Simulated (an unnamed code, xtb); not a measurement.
Species: 1,1-difluoroethane, C2H4F2 (charge 0, singlet). SMILES: CC(F)F

Atoms: C1, C2, F3, F4, H5, H6, H7, H8. Bonds: C1-C2, C1-H5, C1-H6, C1-H7, C2-F3, C2-F4, C2-H8.

Optimised bond lengths (Å) and angles (degrees) at several levels: GFN-FF with xtb; GFN1-xTB with xtb; GFN2-xTB with xtb; SVWN5/def2-TZVP with the unnamed code; PBE/def2-TZVP with the unnamed code; r2SCAN/def2-TZVP with the unnamed code; MP2/def2-TZVP with the unnamed code.

| coordinate | GFN-FF | GFN1-xTB | GFN2-xTB | SVWN5/def2-TZVP | PBE/def2-TZVP | r2SCAN/def2-TZVP | MP2/def2-TZVP |
|---|---|---|---|---|---|---|---|
| C1-C2 | 1.517 | 1.511 | ___ | 1.485 | 1.505 | 1.498 | 1.498 |
| C1-H5 | 1.089 | 1.088 | ___ | 1.100 | 1.098 | 1.091 | 1.089 |
| C2-F3 | 1.339 | 1.352 | ___ | 1.360 | 1.381 | 1.371 | 1.365 |
| C2-H8 | 1.104 | 1.101 | ___ | 1.108 | 1.103 | 1.096 | 1.092 |
| C2-C1-H5 | 111.2 | 109.6 | ___ | 110.1 | 109.9 | 109.8 | 109.8 |
| C2-C1-H6 | 109.1 | 109.2 | ___ | 109.0 | 109.5 | 109.2 | 109.2 |
| H5-C1-H6 | 108.0 | 109.4 | ___ | 109.3 | 109.3 | 109.4 | 109.4 |
| H5-C1-H7 | 109.2 | 109.6 | ___ | 109.0 | 108.9 | 109.2 | 109.2 |
| C1-C2-F3 | 110.7 | 109.6 | ___ | 110.1 | 110.3 | 110.1 | 110.2 |

Task: What belongs in the gaps?

Result: 
- C1-C2, GFN2-xTB: 1.513
- C1-H5, GFN2-xTB: 1.086
- C2-F3, GFN2-xTB: 1.357
- C2-H8, GFN2-xTB: 1.101
- C2-C1-H5, GFN2-xTB: 109.4
- C2-C1-H6, GFN2-xTB: 109.4
- H5-C1-H6, GFN2-xTB: 109.4
- H5-C1-H7, GFN2-xTB: 109.8
- C1-C2-F3, GFN2-xTB: 110.9
